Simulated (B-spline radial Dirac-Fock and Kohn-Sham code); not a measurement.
**Core and valence levels of Am⁸⁶⁺**

System: Am⁸⁶⁺, [He] 2s2 2p5; nuclear rms radius 5.9048 fm (A = 243).

Model: ΔSCF Dirac-Fock with Breit, self-energy and vacuum polarisation, finite nucleus, configuration average. Program: an atomic code on a B-spline grid. Correlation and solid-state effects are left out. Energies are counted from the vacuum level.

All terms are in eV, carry their sign (relaxation lowers the binding energy) and add up to the binding energy; ⟨r⟩ is the mean radius of the orbital in the initial state.

```
subshell  −ε (Koopmans)  relaxation    Breit      QED  binding energy  ⟨r⟩ (bohr)
      1s       135702.0      -25.53  -493.00  -289.90        134893.6       0.013
      2s        32966.1       -2.84   -59.93   -51.43         32851.9       0.053
      2p        29195.2       -3.32   -64.98    -7.40         29119.5       0.053
```

For the deepest level, K (1s), the Breit terms make up -0.365 % of the binding energy, QED -0.215 % and orbital relaxation -0.019 %.

Going to the tabulated ground configuration of the next ion removes an electron from L2,3 (2p), computed at 29119.5 eV. NIST lists 27550 ± 240 eV as the ionisation energy of this species (theoretical), -1569.53 eV from the computed value. Where a p, d or f shell is open in either ion the computed value averages over both j values and all terms, while the table refers to the lowest levels; that difference holds spin-orbit splitting (largest in heavy or highly charged ions), term energies where several electrons share open shells, and correlation, and it can reach 10 % or more.
